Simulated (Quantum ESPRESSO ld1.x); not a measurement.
All-electron atom: Ag+ in [Ar] 3d10 4s1 4p6 4d10 4f1 (not the ground configuration). All-electron calculation, scalar-relativistic Kohn-Sham, LDA (Slater exchange, Perdew-Wang correlation), spin-polarised, spherical densities, point nucleus; open shells are filled with parallel spins first. Program: ld1.x of Quantum ESPRESSO 7.5.

Normalised radial functions P(r) = r R(r), r in bohr:

r         4d down
0.002041   0.0000
0.002834   0.0000
0.003902   0.0001
0.005417   0.0002
0.00746    0.0004
0.01036    0.0010
0.01426    0.0025
0.0198     0.0059
0.02727    0.0137
0.03785    0.0309
0.05212    0.0649
0.07236    0.1291
0.09964    0.2292
0.1383     0.3607
0.1905     0.4660
0.2644     0.4478
0.3642     0.2102
0.5055    -0.2445
0.6962    -0.7057
0.9664    -0.9347
1.331     -0.8393
1.848     -0.5559
2.544     -0.2744
3.532     -0.0894
4.864     -0.0180
6.752     -0.0017
9.298     -0.0001
12.91     0.0000
17.78      0.0000
24.68      0.0000

4d down: eigenvalue -26.336 eV, 1 radial node at r = 0.429 bohr, <r> = 1.30 bohr, 90 % of the charge inside 2.04 bohr.

The run behind this needed 0.81 s (wall time) on one thread (processor not recorded).
